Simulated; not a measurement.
`[SiH3][SiH]1[SiH2]S1` + `CB(C)C` → `[SiH2]1[SiH2]S1` + `CB(C)C[SiH3]`  (redistribution)

Isolated molecules relaxed with PBE0-D4/def2-TZVP; ΔE leaves out vibrations. CCSD(T)/CBS is the MP2 limit (def2-TZVPP, def2-QZVPP) plus CCSD(T) − MP2 in def2-TZVPP, frozen cores. Functionals use def2-TZVPP. One conformer a species, not always the lowest.

```tsv
level	ΔE (kJ/mol)	difference from CCSD(T)/CBS
LDA (SPW92)	6.8	6.9
B97M-V	6.3	6.4
r2SCAN0-D4	2.7	2.8
B2PLYP	0.9	1.0
PBE	12.7	12.8
revPBE	15.1	15.2
r2SCAN	4.8	4.9
r2SCAN0	3.1	3.2
CAM-B3LYP	-0.3	-0.2
RPA@PBE/def2-TZVPP	-4.1	-4.0
HF/def2-SVP	-0.8	-0.7
HF/def2-TZVPP	-3.3	-3.2
MP2/def2-TZVPP	-5.8	-5.7
SCS-MP2/def2-TZVPP	-6.0	-5.9
HF/def2-QZVPP	-4.0	-3.9
MP2/CBS(def2)	-4.6	-4.5
CCSD(T)/CBS	-0.1	0
```

Largest T1 diagnostic among the species: 0.014.

From PBE to PBE0 (25 % exact exchange), in def2-TZVPP and without D4, ΔE moves by −3.6 kJ/mol. Leaving LDA and LC-ωPBE aside and taking each functional with its dispersion term where it has one, the values, not all of them listed here, spread over 16.4 kJ/mol, from ωB97M-V to PBE-D4. LDA lies −5.9 kJ/mol from PBE without D4.

CCSD(T)/CBS has its own doubt, a few kJ/mol and more with outer-core shells, so smaller differences from it don't rank the levels.

Wall times of runs on species here (7 to 16 atoms): PBE-D4/def2-TZVPP single point (4 runs), 1.2 to 4.9 s each; CCSD(T)/def2-TZVPP single point (4 runs), 9.5 s to 19 min each. They ran on 2 to 4 threads of Arm Neoverse V1 or Intel Xeon 6975P-C. The hosts were shared, so the times are rough. The program was a development build.
